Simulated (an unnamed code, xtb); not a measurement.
One start, two levels: C2H8Ge2 (intended: SMILES C=[CH][GeH2][GeH3]), H10 moved onto C2.

```xyz
12

C      0.7238    -1.5743     1.4178
C      0.8108    -0.6100     0.5029
Ge    -0.7063     0.5006     0.1002
Ge    -0.1006     2.0841    -1.5885
H      1.5864    -2.1950     1.6369
H     -0.2041    -1.7510     1.9525
H      1.7445    -0.4441    -0.0245
H     -1.8715    -0.3834    -0.4127
H     -1.1494     1.2530     1.3807
H      0.1415    -1.1890    -0.1837
H     -1.3211     2.9817    -1.9162
H      0.3459     1.3273    -2.8654
```
Charge 0, spin multiplicity 1.

With GFN2-xTB in xtb 6.7.1 the first stationary point (minimum) lies 343.5 kJ/mol below the start; it ends as a complex of C2H4 + Ge2H4 (closest contact C2···Ge3 2.6 Å), SMILES C=C.[GeH2]=[GeH2]; point group C1.

Q: What does PBE0/def2-TZVP, restricted (unnamed code) give from the same start?

A: A different structure: the first stationary point (very flat minimum (lowest mode 17 cm⁻¹; its symmetry is not resolved)) lies 273.3 kJ/mol below the start; it ends as a complex of C2H4 + Ge2H4 (closest contact C2···Ge3 2.8 Å); point group C1.
Bond lengths (Å): C1–C2 1.332, C1–H5 1.084, C1–H6 1.084, C2–H7 1.084, C2–H10 1.085, Ge3–Ge4 2.392, Ge3–H8 1.549, Ge3–H9 1.549, Ge3–H11 1.849, Ge4–H11 1.764, Ge4–H12 1.594; angles (°): C2–C1–H5 121.5, C2–C1–H6 121.6, H5–C1–H6 116.9, C1–C2–H7 121.6, C1–C2–H10 121.7, H7–C2–H10 116.6, Ge4–Ge3–H8 126.3, Ge4–Ge3–H9 119.6, Ge4–Ge3–H11 47.0, H8–Ge3–H9 106.2, H8–Ge3–H11 102.8, H9–Ge3–H11 98.4, Ge3–Ge4–H11 50.1, Ge3–Ge4–H12 85.6 (the first ones only); closest contact between the pieces: C2···Ge3 2.81. PBE0: Another start of this set ends 135.4 kJ/mol lower at this level (the intended structure, SMILES C=[CH][GeH2][GeH3]; C1). Bonds are judged by distance (1.2 times the sum of covalent radii, 1.32 for bridging hydrogen, 1.5 where pieces are held stiffly; atoms across a flat four-ring of two O, N, S or halogen bridges, and doubly bridged s-block atoms, are not joined).
